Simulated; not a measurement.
C2H6BFO, singlet: at a first-order saddle point.

in.yaml

```yaml
crystal:
  periodic: [false, false, false]
  atoms:
    - {symbol: B, position_ang: [-0.044745, 0.700266, -0.872052]}
    - {symbol: O, position_ang: [0.738986, 0.222965, 0.348148]}
    - {symbol: C, position_ang: [0.964282, -1.169044, 0.597030]}
    - {symbol: C, position_ang: [-1.364849, 1.015985, -0.356165]}
    - {symbol: H, position_ang: [-0.173737, 0.798047, 0.724223]}
    - {symbol: F, position_ang: [0.693692, 0.910035, -1.949226]}
    - {symbol: H, position_ang: [1.541479, -1.572057, -0.235362]}
    - {symbol: H, position_ang: [0.013578, -1.699070, 0.681002]}
    - {symbol: H, position_ang: [1.532496, -1.264989, 1.520856]}
    - {symbol: H, position_ang: [-2.052231, 1.725307, -0.801809]}
    - {symbol: H, position_ang: [-1.848850, 0.332654, 0.343353]}
basis:
  gaussian: {orbitals: def2-TZVPP}
hamiltonian: {xc: {name: B2PLYP}}
```

Run by:

```bash
dft run in.yaml --threads 4 --pin off --events-out ev --progress --plain --max-ram 9574MiB
```

What the program printed:

```
Functional definition: B2PLYP
  name "B2PLYP"
  cite "Grimme, J. Chem. Phys. 124, 034108 (2006) doi:10.1063/1.2148954"
  cite "Becke, Phys. Rev. A 38, 3098 (1988) doi:10.1103/PhysRevA.38.3098"
  cite "Lee, Yang & Parr, Phys. Rev. B 37, 785 (1988) doi:10.1103/PhysRevB.37.785"
  parameter a = 0.53
  parameter c = 0.27
  exchange = (1 - a)*b88_x + a*exact_x
  correlation = (1 - c)*lyp_c + c*(mp2_os + mp2_ss)
1445 factors; integrals over basis functions are off by at most 1.0e-3 eV
mean field evaluation 1: about -7594.6346 eV, gradient 5.5e1 eV
mean field evaluation 2: about -7594.7517 eV, gradient 5.5e1 eV
mean field evaluation 4: about -7600.8335 eV, gradient 3.0e0 eV
mean field evaluation 8: about -7600.8653 eV, gradient 2.3e-1 eV
mean field evaluation 16: about -7600.8655 eV, gradient 4.3e-4 eV
mean field -7600.86549557 eV, -279.3266549105 hartree, gradient 9.1e-6 eV, S^2 0.000000; 0 other end points of the search recorded, 0 dependent functions left out
5 core orbitals not correlated: weight in the atoms' cores, before any rotation towards them, 1.000 or more for the frozen orbitals, at most 0.000 for the correlated occupied ones
reference -7600.86566224 eV, -279.3266610354 hartree; 15, 15 occupied and 219, 219 virtual orbitals, 1445 factors
second order -31.28267718 eV of doubles, -0.00000000 eV of singles
Total energy: -7609.31198507 eV, -279.6370576745 hartree
```

Hardware: 4 CPU threads of an Arm Neoverse V2, shared host. Wall time about 4.2 s.
